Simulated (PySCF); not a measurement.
Members of one series of related molecules.

All values: wB97X-D/def2-SVPD (PySCF) at GFN2-xTB geometries, gas phase, one conformer each. Core orbitals are frozen in the response; Δα² is half the sum of the squared differences of the principal polarisabilities.

Task: Rank by HOMO energy, highest first.
A. `C/C(C=O)=N/CO[SiH3]`
B. `[SiH2]1O[SiH2]C(=O)C(C)=N1`
C. `C/C(C=O)=N\[SiH2]O`
D. `CC1=N[Si@@H](O[SiH3])C1=O`

Result: B (-8.52 eV), D (-8.78 eV), A (-8.91 eV), C (-9.26 eV).

Task: Rank by mean static polarisability, highest first.
A. `CC1=N[Si@@H](O[SiH3])C1=O`
B. `C/C(C=O)=N/CO[SiH3]`
C. `C/C(C=O)=N\[SiH2]O`
D. `CC1=N[SiH2]O[SiH2]C1=O`

Result: A (13.98 Å³), D (13.66 Å³), B (13.00 Å³), C (11.37 Å³).

All values together:

| SMILES | formula | μ (D) | HOMO (eV) | LUMO (eV) | α (Å³) | Δα (Å³) | electrons | α per electron (Å³) |
| --- | --- | --- | --- | --- | --- | --- | --- | --- |
| CC1=N[Si@@H](O[SiH3])C1=O | C3H7NO2Si2 | 1.24 | -8.78 | -0.28 | 13.98 | 4.72 | 76 | 0.184 |
| C/C(C=O)=N\[SiH2]O | C3H7NO2Si | 1.02 | -9.26 | -0.80 | 11.37 | 5.89 | 62 | 0.183 |
| O=CC1=N[Si@@H](O[SiH3])C1 | C3H7NO2Si2 | 2.92 | -9.26 | -0.75 | 13.87 | 5.72 | 76 | 0.182 |
| CO[SiH2]/N=C(/C)C=O | C4H9NO2Si | 3.79 | -9.17 | -0.93 | 12.92 | 5.70 | 70 | 0.185 |
| CC1=N[SiH2]O[SiH2]C1=O | C3H7NO2Si2 | 1.24 | -8.52 | -0.71 | 13.66 | 4.20 | 76 | 0.180 |
| C/C(C=O)=N/CO[SiH3] | C4H9NO2Si | 2.26 | -8.91 | 1.00 | 13.00 | 4.11 | 70 | 0.186 |

Conformers: `[CH3:1][C:2]1=[N:3][Si@@H:4]([O:5][SiH3:6])[C:7]1=[O:8]` with N3–Si4–O5–Si6 28°, C2–N3–Si4–O5 -125°, N3–Si4–C7–O8 -146°, C1–C2–C7–Si4 173°; `[CH3:1]/[C:2]([CH:3]=[O:4])=[N:5]\[SiH2:6][OH:7]` with C1–C2–C3–O4 0°, C2–N5–Si6–O7 -144°, N5–Si6–O7–H -38°; `[O:1]=[CH:2][C:3]1=[N:4][Si@@H:5]([O:6][SiH3:7])[CH2:8]1` with O1–C2–C3–N4 175°, N4–Si5–O6–Si7 -33°; `[CH3:1][O:2][SiH2:3]/[N:4]=[C:5](/[CH3:6])[CH:7]=[O:8]` with C1–O2–Si3–N4 58°, O2–Si3–N4–C5 163°, N4–C5–C7–O8 5°; `[CH3:1][C:2]1=[N:3][SiH2:4][O:5][SiH2:6][C:7]1=[O:8]` with C2–N3–Si4–O5 -17°, N3–Si4–O5–Si6 10°, Si4–O5–Si6–C7 12°, O5–Si6–C7–O8 141°; `[CH3:1]/[C:2]([CH:3]=[O:4])=[N:5]/[CH2:6][O:7][SiH3:8]` with C1–C2–C3–O4 75°, C2–N5–C6–O7 -2°, N5–C6–O7–Si8 178°.

Task: How closely does the mean polarisability follow the number of electrons in this set?

Result: The correlation coefficient is 0.99; α per electron runs from 0.180 to 0.186 Å³.

Cost: 6 timed runs behind this (TDDFT wB97X-D/def2-SVPD; inputs of 14 to 17 atoms) took 72 s to 2 min of wall time each (median 1.9 min), on one thread of Arm Neoverse N1. The hosts were shared with other jobs.
